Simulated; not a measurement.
Ag(CO)Cl (AgCClO), relaxed as a singlet with RKS PBE-D4/def2-TZVP, starting from the GFN2-xTB geometry. Force threshold 0.02 eV/Å.

In the def2 sets Ag takes a core potential; there is no spin–orbit coupling. The relaxation made no stability test and no search for a lower SCF solution.

Start:

```xyz
4

Ag   -0.612    0.340   -0.143
C     1.022   -0.621    0.272
O     1.999   -1.152    0.493
Cl   -2.409    1.433   -0.622
```

Q: Estimate the energy that the relaxation releases and the steps that it takes.

A: 1.7 kcal/mol, in 4 steps; 3.3 s on 4 threads of Arm Neoverse V1 on a shared host. No frequencies were taken in this run, so the end may be a saddle point.

Q: Does the start keep its bonding and symmetry?

A: By distances, no bond broke or formed. The bond that changes most is Ag1–Cl4, from 2.16 to 2.25 Å (atoms count from 1). Point group C∞v at the start, C∞v at the end, both within 0.05 Å.

Q: Predict the relaxed structure.

A: 
```xyz
4

Ag   -0.591    0.345   -0.148
C     1.057   -0.623    0.269
O     2.018   -1.185    0.511
Cl   -2.484    1.464   -0.632
```
Bond lengths: 1 × Ag–C 1.96 Å; 1 × C–O 1.14 Å; 1 × Ag–Cl 2.25 Å.
